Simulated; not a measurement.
The nuclear charge of neutral uranium is varied continuously with 92 electrons held in [Rn] 5f3 6d1 7s2. Calculated with a radial shooting solver on a logarithmic mesh with Libxc functionals: Dirac Kohn-Sham, LDA (Slater exchange, Perdew-Wang correlation), spin-unpolarised, spherical densities, finite nucleus; open shells fill j = l - 1/2 first; Fermi nuclear charge, rms radius 5.8571 fm. By the Hellmann-Feynman theorem dE/dZ = E(electron-nucleus)/Z, the electronic potential at the nucleus (averaged over a nucleus of fixed radius).

| Z | E (hartree) | E(electron-nucleus)/Z (hartree) | HOMO | e(HOMO) (eV) | <r> HOMO (bohr) |
|---|---|---|---|---|---|
| 91.8 | -27893.9150 | -783.370 | 6d3/2 | -1.431 | 3.365 |
| 92 | -28050.8898 | -786.380 | 6d3/2 | -2.677 | 3.175 |
| 92.2 | -28208.4671 | -789.394 | 6d3/2 | -4.040 | 3.025 |
| 92.4 | -28366.6480 | -792.415 | 6d3/2 | -5.505 | 2.902 |
| 92.6 | -28525.4336 | -795.443 | 6d3/2 | -7.060 | 2.797 |
| 92.8 | -28684.8255 | -798.478 | 6d3/2 | -8.698 | 2.706 |
| 93 | -28844.8251 | -801.520 | 6d3/2 | -10.413 | 2.625 |

The central difference of E at Z = 92 is -786.380 hartree, to compare with the third column; the second derivative is -15.1 hartree.

Time and hardware: 7 timed runs behind this needed 0.26 to 0.27 s of wall time each (median 0.27 s), on one thread (processor not recorded).
